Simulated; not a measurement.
H3Ge, charge +1, singlet, at a GFN2-xTB geometry (a state made from the parent by changing its charge); B97M-V/def2-SVPD.

The program was given this input:
Input:
```yaml
crystal:
  periodic: [false, false, false]
  atoms:
    - {symbol: Ge, position_ang: [0.00000000, -0.00000000, 0.00000000]}
    - {symbol: H, position_ang: [-0.88971183, -1.24841201, 0.02427913]}
    - {symbol: H, position_ang: [-0.63613082, 1.39498595, 0.00780546]}
    - {symbol: H, position_ang: [1.52584266, -0.14657395, -0.03208459]}
basis:
  gaussian:
    orbitals: def2-SVPD
hamiltonian:
  xc: {name: B97M-V}
total_charge: 1
accuracy: high
```

Predict the main parts of the log of this run.


```
Functional definition: B97M-V
1170 factors; integrals over basis functions are off by at most 4.0e-9 eV
mean field evaluation 1: about -56539.5359 eV, gradient 1.0e1 eV
mean field evaluation 2: about -56539.8970 eV, gradient 4.1e0 eV
mean field evaluation 4: about -56539.9269 eV, gradient 1.1e-1 eV
mean field evaluation 8: about -56539.9249 eV, gradient 2.2e-3 eV
mean field evaluation 16: about -56539.9249 eV, gradient 2.2e-8 eV
mean field -56539.92488356 eV, -2077.8039153334 hartree, gradient 2.1e-8 eV, S^2 0.000000; 0 other end points of the search recorded, 0 dependent functions left out
reference -56539.92488836 eV, -2077.8039155097 hartree; 17, 17 occupied and 45, 45 virtual orbitals, 1170 factors
Total energy: -56539.92488836 eV, -2077.8039155097 hartree
```
